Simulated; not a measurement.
Exchange energies: the exact (Fock) value of the Kohn-Sham orbitals and density-functional approximations, in hartree. Species: Ar [Ar]; Bk51+ [Kr] 4d10; Pd [Kr] 4d10; Og [Rn] 5f14 6d10 7s2 7p6; Ge3+ [Ar] 3d10 4s1. Calculated with a radial shooting solver on a logarithmic mesh with Libxc functionals: non-relativistic Kohn-Sham, exchange-only B88, spin-polarised, spherical densities, point nucleus. Every spin shell is full or empty, so the densities are truly spherical. Functionals are evaluated on that one density, not self-consistently.

functional        Ar     Bk51+        Pd        Og      Ge3+
exact       -30.1252  -368.695  -138.892  -645.709  -76.5858
LDA          -27.836   -352.85   -132.02   -624.91   -72.216
B88          -30.122   -368.92   -139.03   -645.78   -76.751
PBE          -29.965   -367.24   -138.40   -643.40   -76.374
PBEsol       -29.112   -361.33   -135.75   -635.58   -74.673
RPBE         -30.116   -367.94   -138.69   -643.94   -76.603
PW91         -30.093   -368.69   -138.99   -645.69   -76.707
AM05         -28.104   -354.07   -132.52   -625.77   -72.617
B86b         -30.148   -368.63   -139.00   -645.28   -76.756
G96          -30.153   -370.41   -139.46   -648.59   -76.941
EV93         -30.419   -367.54   -138.66   -641.61   -76.815
r2SCAN       -30.137   -367.97   -138.84   -643.77   -76.648
Tao-Mo       -30.068   -365.63   -137.90   -640.25   -76.209
MVS          -30.077   -368.73   -139.05   -645.56   -76.672

Run times: 5 timed runs behind this needed 0.21 to 0.56 s of wall time each (median 0.28 s), on one thread (processor not recorded).
